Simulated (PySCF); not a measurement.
The numbers are results of PBE-D3(BJ)/def2-TZVP // PBE-D3(BJ)/def2-SVP in PySCF, not measurements. Isolated molecules, 0 K electronic values unless said otherwise. One relaxed conformer stands for a flexible species; it need not be the lowest. Delta-SCF ions had no search for a lower state. Excitations are Tamm–Dancoff values on a coarser integration grid. The basis has no diffuse functions, so Rydberg states are missing or too high.

Reference species (SMILES): `c1c(S)c([SiH3])c2ncccc2c1` (C–C–S–H torsion 0°) (neutral, multiplicity 1).

- vertical ionisation energy (Delta-SCF): 7.78 eV
- S1 excitation (TDA): 3.24 eV

Changed species: `[SiH3]c1cc2cccnc2cc1S` (C–C–S–H torsion 179°).

**Question.** What does the change do to the vertical ionisation energy (Delta-SCF) and S1 excitation (TDA)?

**Answer.** the vertical ionisation energy (Delta-SCF) rises by 0.03 eV, to 7.81 eV; the S1 excitation (TDA) rises by 0.03 eV, to 3.27 eV.
